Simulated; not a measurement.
Rn83+, configuration [He] 2s1.

Calculated with a radial shooting solver on a logarithmic mesh with Libxc functionals: scalar-relativistic Kohn-Sham, LDA (Slater exchange, VWN5 correlation), spin-polarised, spherical densities, finite nucleus; open shells are filled with parallel spins first (spin-orbit coupling, left out, can overturn this in heavy ions); Fermi nuclear charge, rms radius 5.6915 fm.

Energy parts (eV):
| part | energy |
|---|---|
| total | -252091.53 |
| kinetic | 320086.23 |
| electron-nucleus | -575236.75 |
| Hartree | 4830.57 |
| exchange-correlation | -1771.59 |

Orbitals (lengths in bohr, moments of r in powers of bohr; <r^-3> diverges for s and p1/2):
| orbital | occ. | eigenvalue (eV) | <r^-3> |
|---|---|---|---|
| 1s up | 1 | -110042.4 | - |
| 1s down | 1 | -110006.1 | - |
| 2s up | 1 | -27799.87 | - |
| 2s down | 0 | -27663.13 | - |
| 2p up | 0 | -25275.81 | 40150 |
| 2p down | 0 | -25151.14 | 40280 |
| 3s up | 0 | -11872.10 | - |
| 3s down | 0 | -11828.87 | - |

The highest occupied level is 2s up at -27800 eV. The electron density at the nucleus is 3.715e+06 e/bohr^3 (large components only). For comparison, the ionisation energy in NIST's Atomic Spectra Database is 27903.1 eV (theoretical). In exact Kohn-Sham theory the highest level is minus the ionisation energy, but local and semilocal functionals leave it too shallow, through self-interaction and a potential that decays too fast; potentials with the right tail come closer. Spin moment in Bohr magnetons: 1. The density falls to 0.001 e/bohr^3 at r = 0.23 bohr.

Time and hardware: the run behind this took 0.05 s of wall time on one thread (processor not recorded).
